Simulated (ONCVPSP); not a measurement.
## Pseudopotential generation for Nb: ONCV, PBE, scalar-relativistic.

```json
{
 "Element": "niobium (Nb)",
 "Generator": "ONCVPSP 4.0.1",
 "Type": "optimised norm-conserving Vanderbilt (ONCV)",
 "Functional": "PBE",
 "Relativity": "scalar-relativistic",
 "Frozen core": "[Kr]",
 "Valence charge": "5",
 "Reference configuration": "4d4 5s1",
 "Partial waves": "5s: rc 2.95 bohr, ncon 4, nbas 9, qcut 1.8 1/bohr, 2 projectors, debl 1.7 Ha; p scattering state at 0.13 Ha: rc 3.00 bohr, ncon 3, nbas 7, qcut 3 1/bohr, 1 projector; 4d: rc 2.20 bohr, ncon 4, nbas 9, qcut 7 1/bohr, 2 projectors, debl 2.5 Ha",
 "Local potential": "polynomial inside 1.95 bohr (lpopt 5, dvloc0 6 Ha)",
 "Core correction": "polynomial model core, fcfact 0.7"
}
```

In the p channel the program set the typed energies aside and used 0.050 Ha.

All-electron outer shells of the reference configuration (PBE, scalar-relativistic, ld1.x):

```csv
shell,level (eV),outermost node (bohr),outermost maximum (bohr)
4p,-34.52,0.54,1.12
5s,-3.98,1.41,3.08
4d,-3.04,0.55,1.49
```

Does the generator finish with these settings?

Yes, a potential is produced and its reference levels are reproduced.

Estimate the cutoffs (Ha) at which the residual kinetic energy of the hardest occupied pseudo-wave falls to 1 and 0.1 mHa per electron.

15 Ha and 23 Ha.

What does a ghost test show?

No bound ghost flagged; no localised positive-energy state flagged.

Its largest configuration-test error is -71 meV (4d3 5s0). 1 of 4 tests not solved or not reliable.

The ONCVPSP run behind this needed 4 s (wall time) on one thread (processor not recorded).
